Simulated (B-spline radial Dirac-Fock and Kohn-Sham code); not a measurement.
## Th²⁺: K-LL lines in intermediate coupling

System: thorium as Th²⁺, [Rn] 5f1 6d1.

Model: relaxed Dirac-Fock hole states (ΔSCF) with Breit and QED corrections and a finite nucleus. Program: a radial finite-basis atomic code. The two-hole levels come from diagonalising the Coulomb interaction among the jj configurations; intensities are independent-particle Coulomb rates. Kinetic energies are from the vacuum level. The model has no electron correlation. Open outer shells are spectators and are not coupled to the holes. The rates lack the Breit term, which in heavy atoms raises K-L1L1 and K-L1L2. Labels follow the leading weight; the literature often keeps the label of the LS limit.

| kinetic energy (eV) | J | leading jj holes (weight) | leading LS term (weight) | intensity (%) |
| --- | --- | --- | --- | --- |
| 68356.8 | 0 | L1L1 (1.00) | ¹S0 (1.00) | 15.2 |
| 69143.1 | 1 | L1L2 (1.00) | ³P1 (0.65) | 21.6 |
| 69196.1 | 0 | L1L2 (1.00) | ³P0 (1.00) | 3.8 |
| 69836.1 | 0 | L2L2 (1.00) | ³P0 (0.66) | 2.4 |
| 72517.9 | 1 | L1L3 (1.00) | ¹P1 (0.65) | 11.0 |
| 72623.9 | 2 | L1L3 (1.00) | ³P2 (1.00) | 3.1 |
| 73295.5 | 2 | L2L3 (1.00) | ¹D2 (0.67) | 32.2 |
| 73327.0 | 1 | L2L3 (1.00) | ³P1 (1.00) | 0.2 |
| 76669.8 | 0 | L3L3 (1.00) | ¹S0 (0.66) | 1.1 |
| 76733.9 | 2 | L3L3 (1.00) | ³P2 (0.67) | 9.5 |

The strongest line, by its leading LS label ¹D2, lies at 73295.5 eV. The mean weight of the leading component is 1.00 in jj and 0.80 in LS coupling, so jj labels describe these levels better.

Values without a named source are computed, but for edge energies of neutral atoms, which are taken from tables.
